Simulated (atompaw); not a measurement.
Logarithmic derivatives: sulfur (S), PAW (atompaw)

* Element: S
* Generator: atompaw 4.2.0.5
* Type: PAW
* Functional: LDA (PW92)
* Relativity: non-relativistic
* Frozen core: [Ne]
* Valence charge: 6
* Reference configuration: 3s2 3p4
* Partial waves: 3s (bound): rc 1.20 bohr; 3s channel at 1.35 Ry: rc 1.20 bohr; 3p (bound): rc 1.20 bohr; 3p channel at 1.2 Ry: rc 1.10 bohr
* Local potential: bessel scheme, radius 0.80 bohr
* Core correction: smooth core density matched at 1.05 bohr
* Augmentation charge: besselshape compensation charge, radius 0.85 bohr; PAW radius 1.20 bohr; waves and projectors: custom rrkj vanderbiltortho

The phase is arctan(r·u′/u) with u = r·R(r), unwrapped; energies in Ry, scanned from -3 to 5 Ry. A pole is an energy at which the radial function vanishes at the test radius. The pseudo phase is shifted by a multiple of π to meet the all-electron one at the reference energy, and phase errors are pseudo minus all-electron; the curves can meet again beyond the range given. Levels narrower than the energy grid can be missing from the lists of poles. n/a: not evaluated, since a narrow level or a reset projector energy made the automatic matching unsafe.

```csv
channel,radius (bohr),reference energy (Ry),"poles, all-electron","poles, pseudo",unbroken range about the reference energy with phases within 0.05 rad,phase error 1 Ry above the reference energy (rad)
s,1.20,-1.26,none,none,n/a,n/a
p,1.20,-0.52,none,none,the whole range,-0.000
```

Note: ghost state, extra bound levels that the all-electron valence spectrum of the same l lacks: s at -39.5 eV. A true bound ghost makes a file unfit for plane-wave use.

Phases in the p channel:

| E (Ry) | all-electron | pseudo |
| --- | --- | --- |
| -3.00 | 1.064 | 1.063 |
| -2.76 | 1.044 | 1.043 |
| -2.52 | 1.022 | 1.021 |
| -2.28 | 0.998 | 0.998 |
| -2.04 | 0.972 | 0.972 |
| -1.80 | 0.943 | 0.943 |
| -1.56 | 0.911 | 0.911 |
| -1.32 | 0.875 | 0.875 |
| -1.08 | 0.835 | 0.835 |
| -0.84 | 0.790 | 0.790 |
| -0.60 | 0.740 | 0.740 |
| -0.36 | 0.683 | 0.683 |
| -0.12 | 0.618 | 0.618 |
| 0.12 | 0.545 | 0.545 |
| 0.36 | 0.463 | 0.463 |
| 0.60 | 0.371 | 0.370 |
| 0.84 | 0.268 | 0.268 |
| 1.08 | 0.157 | 0.156 |
| 1.32 | 0.037 | 0.037 |
| 1.56 | -0.087 | -0.087 |
| 1.80 | -0.213 | -0.213 |
| 2.04 | -0.336 | -0.337 |
| 2.28 | -0.454 | -0.455 |
| 2.52 | -0.563 | -0.565 |
| 2.76 | -0.662 | -0.666 |
| 3.00 | -0.752 | -0.756 |
| 3.24 | -0.831 | -0.838 |
| 3.48 | -0.902 | -0.910 |
| 3.72 | -0.964 | -0.974 |
| 3.96 | -1.020 | -1.032 |
| 4.20 | -1.068 | -1.084 |
| 4.44 | -1.112 | -1.131 |
| 4.68 | -1.151 | -1.175 |
| 4.92 | -1.186 | -1.215 |

Time and hardware: the atompaw run behind this took 0.31 s on one thread (processor not recorded).
